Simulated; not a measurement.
Species: Mt. Configuration: [Hg] 5f14 6p5.75 6d7 7s2 7p0.25 (fractional occupations, a model configuration). Calculated with a radial shooting solver on a logarithmic mesh with Libxc functionals: scalar-relativistic Kohn-Sham, PW91, spin-polarised, spherical densities, finite nucleus; open shells are filled with parallel spins first (spin-orbit coupling, left out, can overturn this in heavy ions); Fermi nuclear charge, rms radius 6.02 fm (estimated from 0.836 A^(1/3) + 0.57 fm).

Unscreened Slater integrals over Kohn-Sham orbitals (eV). They are taken over the spin-up orbitals.

\begin{tabular}{lr}
integral & value \\ \hline
F0(7p,7p) & 5.2868 \\
F2(7p,7p) & 2.6936 \\
F0(7p,6d) & 6.7618 \\
F2(7p,6d) & 2.0756 \\
G1(7p,6d) & 1.1420 \\
G3(7p,6d) & 0.82765 \\
F0(7p,7s) & 6.4811 \\
G1(7p,7s) & 2.8056 \\
F0(6d,6d) & 12.799 \\
F2(6d,6d) & 6.6829 \\
F4(6d,6d) & 4.4249 \\
F0(6d,7s) & 10.529 \\
G2(6d,7s) & 3.8407 \\
F0(7s,7s) & 9.3728 \\
\end{tabular}

Derived for the open shells (J is the average intra-shell exchange parameter used in DFT+U). 6d: Racah B = F2/49 - 5 F4/441 = 0.08622 eV, C = 35 F4/441 = 0.3512 eV, C/B = 4.07, F4/F2 = 0.662, J = (F2 + F4)/14 = 0.7934 eV. 7p: J = F2/5 = 0.5387 eV.

Cost: the calculation behind this took 0.45 s (wall time) on one thread (processor not recorded).
